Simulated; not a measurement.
The same group exchange along the group B, Al, Ga.

Gas-phase electronic energies from the program, PBE0-D4/def2-TZVP geometries. CBS: MP2 limit from def2 TZ/QZ plus the TZ coupled-cluster correction, frozen cores. This one scheme is used for every species. Functionals use def2-TZVPP. For Ga, Se outer-core shells are correlated without core-valence functions, which leaves a few kJ/mol of doubt a bond. Scalar relativity is left out up to krypton. One conformer a species, not always the lowest.

```json
{"reaction": "`C[Se]BF` + `CF` → `FBCF` + `C[SeH]`", "PBE0-D4 (kcal/mol)": "18.7", "CCSD(T)/def2-SVP (kcal/mol)": "17.7"}
{"reaction": "`C[Se][AlH][F]` + `CF` → `F[CH2][AlH][F]` + `C[SeH]`", "PBE0-D4 (kcal/mol)": "34.7", "CCSD(T)/def2-SVP (kcal/mol)": "34.4"}
{"reaction": "`C[Se][GaH][F]` + `CF` → `F[CH2][GaH][F]` + `C[SeH]`", "PBE0-D4 (kcal/mol)": "32.7", "CCSD(T)/def2-SVP (kcal/mol)": "32.5"}
```

Task: Give the CCSD(T)/CBS values in the same order. (An estimate is asked.)

Result: Computed: 19.2, 35.3, 32.6 kcal/mol.

Largest T1 diagnostic: 0.013, for `F[CH2][GaH][F]`.

Wall-clock times of runs on species here (5 to 8 atoms): PBE0-D4/def2-TZVPP single point (8 runs), 0.55 to 3.6 s each; PBE0-D4/def2-TZVP vibrational analysis (8 runs), 7.5 s to 2.2 min each. They ran on 2 to 4 threads of Arm Neoverse V1 (where recorded). Some hosts were shared, so the times are rough. The program was a development build.
